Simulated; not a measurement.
`OB(O)CF` + `COC=C=N` → `COB(O)O` + `N=C=CCF`  (formal exchange of groups at a B–C bond)

Calculated with an electronic-structure code (gas phase, PBE0-D4/def2-TZVP geometries, no zero-point term in ΔE). CBS: MP2 limit from def2 TZ/QZ plus the TZ coupled-cluster correction, frozen cores. Functionals use def2-TZVPP. B3LYP here is the variant with VWN-RPA as its local correlation; programs differ in this. HSE06 is defined as in plane-wave codes. One conformer a species, not always the lowest.

| level | ΔE (kJ/mol) | difference from CCSD(T)/CBS |
| --- | --- | --- |
| LDA (SPW92) | -200.2 | 7.5 |
| PBE-D4 | -192.3 | 15.4 |
| revPBE-D4 | -191.1 | 16.6 |
| BLYP-D4 | -193.4 | 14.3 |
| r2SCAN-D4 | -207.0 | 0.7 |
| B97M-V | -207.0 | 0.7 |
| PBE0-D4 | -202.1 | 5.6 |
| B3LYP-D4 | -201.7 | 6.0 |
| r2SCANh-D4 | -209.3 | -1.6 |
| r2SCAN0-D4 | -212.5 | -4.8 |
| HSE06-D4 | -201.9 | 5.8 |
| BHLYP-D4 | -211.9 | -4.2 |
| CAM-B3LYP-D4 | -205.7 | 2.0 |
| ωB97X-V | -202.5 | 5.2 |
| ωB97M-V | -205.2 | 2.5 |
| B2PLYP | -206.2 | 1.5 |
| PBE-QIDH | -211.5 | -3.8 |
| PBE | -191.6 | 16.1 |
| revPBE | -188.1 | 19.6 |
| BLYP | -191.6 | 16.1 |
| r2SCAN | -206.8 | 0.9 |
| PBE0 | -201.4 | 6.3 |
| B3LYP | -200.4 | 7.3 |
| r2SCANh | -209.1 | -1.4 |
| r2SCAN0 | -212.3 | -4.6 |
| HSE06 | -201.3 | 6.4 |
| BHLYP | -211.0 | -3.3 |
| CAM-B3LYP | -205.0 | 2.7 |
| LC-ωPBE | -204.2 | 3.5 |
| RPA@PBE/def2-TZVPP | -199.5 | 8.2 |
| MP2/def2-SVP | -223.0 | -15.3 |
| CCSD/def2-SVP | -215.6 | -7.9 |
| CCSD(T)/def2-SVP | -213.8 | -6.1 |
| MP2/def2-TZVPP | -214.7 | -7.0 |
| SCS-MP2/def2-TZVPP | -211.1 | -3.4 |
| CCSD(T)/def2-TZVPP | -207.0 | 0.7 |
| MP2/def2-QZVPP | -215.0 | -7.3 |
| SCS-MP2/def2-QZVPP | -211.6 | -3.9 |
| MP2/CBS(def2) | -215.3 | -7.6 |
| CCSD/CBS(def2) | -209.8 | -2.1 |
| CCSD(T)/CBS | -207.7 | 0 |

Largest T1 diagnostic among the species: 0.014.

From r2SCAN to r2SCAN0 (25 % exact exchange), in def2-TZVPP and without D4, ΔE moves by −5.5 kJ/mol. At CCSD(T), def2-SVP lies −6.1 kJ/mol from the extrapolated value and def2-TZVPP +0.7 kJ/mol.

CCSD(T)/CBS has its own doubt, a few kJ/mol and more with outer-core shells, so smaller differences from it don't rank the levels.

Wall times of runs on species here (9 to 10 atoms): revPBE-D4/def2-TZVPP single point (4 runs), 1 to 2.4 s each; PBE-D4/def2-TZVPP single point (4 runs), 1.2 to 2.9 s each; B3LYP-D4/def2-TZVPP single point (4 runs), 1.9 to 4.1 s each; r2SCAN-D4/def2-TZVPP single point (4 runs), 1.9 to 5.5 s each; wB97M-V/def2-TZVPP single point (4 runs), 4.6 to 12 s each; PBE0-D4/def2-TZVP vibrational analysis (4 runs), 66 s to 2.3 min each. They ran on 2 to 4 threads of various AMD EPYC and Arm Neoverse processors. The hosts were shared with other jobs. The program was a development build.
